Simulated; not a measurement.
PBE against CCSD(T) for [BaH3]−, multiplicity 1. Each level is taken at its own relaxed geometries (where no basis is named, def2-TZVPD with def2 ECPs; no orbitals frozen; DFT functionals carry a dispersion term only where D3 is named).

The structure compared is the lowest at CCSD(T) among those that both levels reach and that pass the checks made (modes over 15 cm⁻¹, clear bonding, no singlet with degenerate open orbitals and, where defined, T1 under 0.022 for singlets or 0.03 for open shells and <S²> within 0.1 of the pure value). Its geometry at CCSD(T):

```xyz
4

Ba    -0.0001     0.0000     0.0000
H     -1.2452     0.0000     2.1568
H     -1.2452     0.0000    -2.1568
H      2.4906     0.0000     0.0000
```
Charge -1, spin multiplicity 1.

```
quantity                                  HF    PBE  r2SCAN0    MP2  CCSD(T)  PBE − CCSD(T)
-------------------------------------  -----  -----  -------  -----  -------  -------------
mean Ba–H bond (Å)                     2.531  2.454    2.459  2.478    2.491         -0.037
highest mode (cm⁻¹)                      961    955      980    965      940            +15
harmonic zero-point energy (kcal/mol)   5.13   5.02     5.19   5.13     5.00          +0.03
```

The ab initio and DFT runs are restricted. Only some starts were tried; other isomers or loose complexes may lie lower. Modes are matched by rank, not by symmetry. 

CCSD(T) is a level with limits of its own, so these are differences from it and not errors. Differences are taken before rounding.
CCSD(T): Frozen orbitals beyond the core potentials: 0.
Bonds are judged by distance (1.2 times the sum of covalent radii, 1.32 for bridging hydrogen, 1.5 where pieces are held stiffly; atoms across a flat four-ring of two O, N, S or halogen bridges, and doubly bridged s-block atoms, are not joined).
